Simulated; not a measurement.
A correction line for HF/def2-TZVPP: vertical ionisation energy

The vertical ionisation energy (cation less neutral) in eV of 7 molecular compounds of In: x at HF/def2-TZVPP, y at CCSD(T)/def2-TZVPP. Shapes, held fixed at every level: PBE0-D4/def2-TZVP. Flexible molecules stand in one conformer, not always the lowest. Programs: an electronic-structure code.

| molecule | x (eV) | y (eV) |
| --- | --- | --- |
| C2H8InNO (SMILES C[N](C)[InH][OH]) | 6.52 | 7.90 |
| InH2(NH2) | 7.57 | 9.14 |
| C3H9InO (SMILES CC(C)[O][InH2]) | 7.83 | 9.33 |
| C2H7InO (SMILES CC[O][InH2]) | 7.93 | 9.44 |
| C2H7InO2S (SMILES C[O][In]([SH])[O]C) | 8.47 | ? |
| CH3BrClInO (SMILES C[O][In]([Cl])[Br]) | 8.92 | 10.32 |
| InH2(OH) | 8.98 | 10.76 |

Q: Fit y = c + s·x to the known rows and predict y for C2H7InO2S.

A: 
1. Means of the 6 rows: x = 7.9583, y = 9.482.
2. Σ(Δx)² = 4.2055, Σ(Δx·Δy) = 4.5405, so the slope is 4.5405/4.2055 = 1.0797.
3. Intercept: 9.482 − (1.0797) × 7.9583 = 0.889. The largest residual of the fit is 0.20.
4. C2H7InO2S: 0.889 + 1.0797 × 8.47 = 10.03 eV.

CCSD(T)/def2-TZVPP gives 9.84 eV, so the prediction is off by +0.19 eV, within the largest residual. Uncorrected, HF/def2-TZVPP misses C2H7InO2S by -1.37 eV, and the other rows by 1.52 on average. The line removes about 85 % of this miss. Left out in turn, the other rows are missed by 0.14 eV on average, so much of the error is systematic among these molecules. Cations run unrestricted. For atoms past krypton def2 sets carry core potentials with scalar relativity. Relativity is left out for Br. Outer-core shells of Br, In are correlated, in sets that cover them unevenly.

Cost: 7 timed runs behind this (CCSD(T)/def2-TZVPP single point; inputs of 5 to 14 atoms) needed 4.3 to 32 s of wall time each (median 9 s), on 2 threads of AMD EPYC 7R13 (where recorded), plus one NVIDIA H100 GPU for 5 of the runs. Launch command of the longest: `dft run in.yaml --threads 2 --pin off --events-out ev --progress --plain --max-ram 32768MiB --backend cuda --devices 0, --max-vram 18GiB`. Some hosts and some GPUs were shared, so the times are rough. The program was a development build.
